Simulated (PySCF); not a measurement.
Magnetic shielding above rings: a mixed set.

NICS = −σ at a ghost point: NICS(0) at the centroid of the ring atoms, NICS(1) 1 Å to either side along the normal of their mean plane, zz for the tensor component along that normal. Level: GIAO PBE0/pcSseg-1 (PySCF, non-relativistic, gas phase) on the GFN2-xTB geometries, one conformer each. Atom numbers follow the mapped SMILES.

Task: Order these rings by mean NICS(1)zz, lowest (most negative) first (ppm).
A. ring C4–O5–C6–P9–C10 in `[CH3:1][C:2](=[O:3])[c:4]1[o:5][c:6]([CH:7]=[O:8])[p:9][c:10]1[Cl:11]`
B. ring C3–N4–N5–C6–S11 in `[CH3:1][S:2][c:3]1[n:4][n:5][c:6]([C:7]([F:8])([F:9])[F:10])[s:11]1`
C. ring C3–Si4–C5–C6–C7–C8 in `[CH:1]1=[N:2][C@H:3]2[SiH2:4][CH2:5][CH2:6][CH2:7][C:8]2=[CH:9]1`
D. ring C3–C4–C5–N6–C11 in `[N:1]#[C:2][c:3]1[cH:4][cH:5][n:6]2[cH:7][cH:8][cH:9][cH:10][c:11]12`
E. ring C6–C7–C8–O9–C10 in `[CH2:1]=[CH:2][PH+:3]([CH:4]=[CH2:5])[c:6]1[cH:7][cH:8][o:9][cH:10]1` (charge +1)
F. ring C3–C4–C6–C8–P9 in `[CH2:1]=[CH:2][c:3]1[c:4]([CH3:5])[c:6]([CH3:7])[cH:8][p:9]1[CH3:10]`
G. ring C3–C4–P5–C8–C9 in `[CH2:1]=[CH:2][c:3]1[cH:4][p:5]([CH2:6][CH3:7])[cH:8][c:9]1[CH3:10]`

Result: D (-35.4), E (-26.9), B (-23.7), A (-21.2), G (-10.3), F (-8.7), C (0.2).

| SMILES | ring | NICS(0) | NICS(1) | NICS(1)zz | HOMA | rms pucker (Å) | ring atoms with four or more neighbours |
| --- | --- | --- | --- | --- | --- | --- | --- |
| N#Cc1ccn2ccccc12 | 5-membered ring with N; formal bonds all aromatic | -16.6 | -13.7 | -35.4 | 0.88 | 0.00 | 0 |
| C=C[PH+](C=C)c1ccoc1 | 5-membered ring with O; formal bonds all aromatic | -11.5 | -10.3 | -26.9 | 0.59 | 0.00 | 0 |
| CSc1nnc(C(F)(F)F)s1 | 5-membered ring with 2 N and S; formal bonds all aromatic | -11.1 | -11.2 | -23.7 | 0.70 | 0.00 | 0 |
| CC(=O)c1oc(C=O)pc1Cl | 5-membered ring with O and P; formal bonds all aromatic | -10.3 | -10.3 | -21.2 | 0.50 | 0.00 | 0 |
| C=Cc1cp(CC)cc1C | 5-membered ring with P; bonds drawn aromatic by RDKit's count | -4.0 | -5.9 | -10.3 | 0.12 | 0.04 | 0 |
| C=Cc1c(C)c(C)cp1C | 5-membered ring with P; bonds drawn aromatic by RDKit's count | -3.5 | -5.7 | -8.7 | 0.04 | 0.04 | 0 |
| C1=N[C@H]2[SiH2]CCCC2=C1 | 6-membered ring with Si; formal bonds all single | -4.2 | -3.7 | 0.2 | – | 0.26 | 5 |

NICS(0) gives another order. The isotropic NICS(1) gives another order. Over the 6 rings with a HOMA value its correlation coefficient with NICS(1)zz is -0.97. HOMA uses Krygowski's 1993 parameters; it is left out where a ring has a four-coordinate atom, a triple bond, no multiple bond or a kind of bond without parameters. NICS(1) and NICS(1)zz are means over the two faces.

Timing: 7 timed runs behind this (PBE0/pcSseg-1 NMR shielding; inputs of 14 to 23 atoms) took 46 s to 2.8 min of wall time each (median 2 min), on one thread of Arm Neoverse N1 or Arm Neoverse V1 (where recorded). Some machines were shared with other jobs, which can slow a run.
